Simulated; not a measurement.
C₂H₅, doublet (typed; the unrestricted solution is spin-contaminated), at a GFN2-xTB geometry, with bond 4-1 at 1.5 times its length.

The program was given this input:
Input:
```yaml
crystal:
  periodic: [false, false, false]
  atoms:
    - {symbol: C, position_ang: [0.77663934, -0.10802493, -0.02608915]}
    - {symbol: C, position_ang: [-0.67917820, 0.09855658, 0.00501522]}
    - {symbol: H, position_ang: [1.44586940, 0.69059131, 0.22632164]}
    - {symbol: H, position_ang: [1.38903752, -1.57649996, -0.25981456]}
    - {symbol: H, position_ang: [-1.08591799, -0.07299585, 1.01204191]}
    - {symbol: H, position_ang: [-0.93883967, 1.12118761, -0.26794879]}
    - {symbol: H, position_ang: [-1.19078337, -0.59496465, -0.66206507]}
basis:
  gaussian:
    orbitals: 6-311G__.json
hamiltonian:
  xc: hf
magnetization: {spin_polarized: true, initial_magnetization: 1}
```
The basis file holds 6-311G** in the JSON format of the Basis Set Exchange.

Question: Estimate the <S^2> that HF/6-311G** returns for this input.

Answer: 0.916

Question: Give the number of basis functions at the level HF/6-311G**.

Answer: 66

Question: Predict the total energy from HF/6-311G**.

Answer: -78.537526 Ha
